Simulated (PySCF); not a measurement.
Exercise with solution: chemical shift, span and skew from a shielding tensor

Al(Cl)3(HOMe) (CH4AlCl3O), SMILES CO.[Cl][Al]([Cl])[Cl] (of its parts, which are bonded in the computed structure), neutral, multiplicity 1. Atoms are numbered in the order given.

```xyz
10

Al     0.0690    -0.1242     0.2948
Cl    -0.0582     1.9198     0.8581
Cl     1.9602    -1.0589     0.5467
Cl    -1.6946    -1.2582     0.5681
C     -0.6932     0.8521    -2.4261
O      0.1756     0.0182    -1.6289
H     -0.4738     1.9128    -2.2418
H     -1.7150     0.6181    -2.1039
H     -0.5693     0.5911    -3.4851
H      1.0904    -0.0113    -1.9529
```
Charge 0, spin multiplicity 1.

Geometry: B3LYP-D3(BJ)/def2-SVP. The structure was generated by enumeration; whether it is a known compound was not checked.

GIAO shieldings from PBE/pcSseg-1 (PySCF), non-relativistic, no solvent. The symmetric part of the tensor of C5 has the principal values 89.0, 100.1, 179.4 ppm. The same nucleus in TMS has σ = 182.0 ppm at this level (PySCF, at its B3LYP-D3(BJ)/def2-TZVP geometry). Without spin–orbit terms, shifts of atoms bonded to Cl or Br come out too high.

Problem. Work out the isotropic shielding, the ¹³C shift against TMS, the span and the skew.

Solution. 
σ(iso) = (σ11 + σ22 + σ33)/3 = 122.8 ppm. δ = σ(ref) − σ(iso) = 182.0 − (122.8) = 59.2 ppm.
Span Ω = σ33 − σ11 = 90.4 ppm. Skew κ = 3(σ(iso) − σ22)/Ω = 0.75. Tumbling in solution averages the tensor to δ; in a static solid the shielding alone would spread this spin-1/2 line over Ω.
